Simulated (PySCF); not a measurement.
Structure problem from calculated spectra and properties.

Elements present: C, H, N and Si. Monoisotopic mass: 158.1239 u.

| Item | Value |
| --- | --- |
| 13C NMR | chemical shifts (computed TMS as zero) by class: 51.6 (1 C), 34.2 (2 C), 31.1 (1 C), 8.4 (1 C), 1.2 (2 C) ppm [GIAO HF/pcSseg-1] |
| Rotational structure | rotational constants A, B, C: 3.014, 0.470, 0.460 GHz [PBE0-D3(BJ)/def2-SVP] |
| 1H NMR | chemical shifts (computed TMS as zero) by class: 4.13 (2 H), 2.34 (3 H), 2.33 (6 H), 2.26 (2 H), 0.39 (2 H), 0.16 (1 H), -0.05 (2 H) ppm [GIAO HF/pcSseg-1] |
| Dipole | 0.67 D [HF/pcSseg-1] |
| NMR, other nuclei | isotropic shieldings of nuclei other than C and H, by class: 245 (1 N), 263 (1 N), 416 (1 Si) ppm [GIAO HF/pcSseg-1] |

The electronic properties come from PySCF, for the isolated species, density fitting. Levels stand in brackets. Geometry: PBE0-D3(BJ)/def2-SVP, one conformer, isolated molecule. Each NMR value is the plain mean over a class of atoms that symmetry, rotation or inversion makes alike.

Question: Which formula fits the mass and the elements?

Answer: C7H18N2Si (calculated 158.1239). No other formula that holds each of these elements comes within 0.0003 u with a fitting electron parity and a possible valence count.

Question: Propose a structure and show how it fits.

Answer: Numbering: `[CH3:1][N:2]([CH3:3])[SiH2:4][N:5]([CH3:6])[CH2:7][CH:8]1[CH2:9][CH2:10]1`. Its formula, C7H18N2Si, gives 1 degree of unsaturation: 1 ring and 0 π bonds in the structure found. 7 carbons fall into 5 classes; from least to most shielded: chain sp3 carbon bound to nitrogen [C7] (51.6 ppm), N-methyl carbon [C1/C3] (34.2 ppm, 2 C, up to 2.5 ppm apart in this geometry), N-methyl carbon [C6] (31.1 ppm), three-membered-ring carbon [C8] (8.4 ppm), three-membered-ring carbon [C9/C10] (1.2 ppm, 2 C, up to 6.6 ppm apart in this geometry). Hydrogen classes from least to most shielded: 2 H on an SiH2 silicon, Si4 (4.13 ppm), 3 H on an N-methyl carbon, C6 (2.34 ppm, a mean of values up to 0.8 ppm apart in this geometry), 6 H on 2 N-methyl carbons, C1/C3 (2.33 ppm, a mean of values up to 0.7 ppm apart in this geometry), 2 H on an sp3 carbon bound to nitrogen, C7 (2.26 ppm, a mean of values up to 2.0 ppm apart in this geometry), 2 H on 2 three-membered-ring carbons, C9/C10 (0.39 ppm), 1 H on a three-membered-ring carbon, C8 (0.16 ppm), 2 H on 2 three-membered-ring carbons, C9/C10 (-0.05 ppm). The other shieldings belong to: 245 ppm, silicon-bound nitrogen [N5]; 263 ppm, silicon-bound nitrogen [N2]; 416 ppm, SiH2 silicon [Si4]. The optimised geometry has point group C1 and is an asymmetric top. Structure: `CN(C)[SiH2]N(C)CC1CC1`. Computed isomers that give other values at the same levels: `C=C(C)CN(C)[SiH2]N(C)C` (13C chemical shifts (computed TMS as zero) by class: 155.0 (1 C), 119.7 (1 C), 49.9 (1 C), 35.6 (2 C), 30.3 (1 C), 20.7 (1 C) ppm). The assignments are read from this structure; whether some other isomer fits the data as well wasn't checked.

Conformer computed: `[CH3:1][N:2]([CH3:3])[SiH2:4][N:5]([CH3:6])[CH2:7][CH:8]1[CH2:9][CH2:10]1`: C1–N2–Si4–N5 -51°, N2–Si4–N5–C6 -52°, Si4–N5–C7–C8 102°, N5–C7–C8–C9 89°.

Wall times with 28 atoms in the input: HF/pcSseg-1 NMR shielding (2 runs), 33 to 44 s each; PBE0-D3(BJ)/def2-SVP geometry optimisation, 6.9 min. They ran on one thread of Arm Neoverse V1 or Arm Neoverse V2. This isn't a like-for-like benchmark. The hosts were shared, so the times are rough.
